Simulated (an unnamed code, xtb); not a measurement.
One start, two levels: YBr3, start shape: pyramidal, angles summing to 284°.

```xyz
4

Y      0.3874     0.8212     0.8644
Br    -0.2703     1.6942    -2.0945
Br    -2.2584    -0.8586     1.2218
Br     2.1413    -1.6568     0.0083
```
Charge 0, spin multiplicity 1.

With GFN2-xTB as run in xtb 6.7.1 the first stationary point (minimum) lies 107.0 kJ/mol below the start; the intended bonds are there, in a shape that is pyramidal, angles summing to 280°; point group C3v.

**Question.** What does PBE0-D3(BJ)/def2-TZVP with def2 ECPs, restricted (unnamed code) give from the same start?

**Answer.** The same connectivity: the first stationary point (minimum) lies 379.3 kJ/mol below the start; the intended bonds are there, in a shape that is trigonal planar; point group D3h.
Distances (Å): Y1–Br2 2.587, Y1–Br3 2.587, Y1–Br4 2.587; angles (°): Br2–Y1–Br3 120.0, Br2–Y1–Br4 120.0, Br3–Y1–Br4 120.0.  Bonds are judged by distance (1.2 times the sum of covalent radii, 1.32 for bridging hydrogen, 1.5 where pieces are held stiffly; atoms across a flat four-ring of two O, N, S or halogen bridges, and doubly bridged s-block atoms, are not joined).
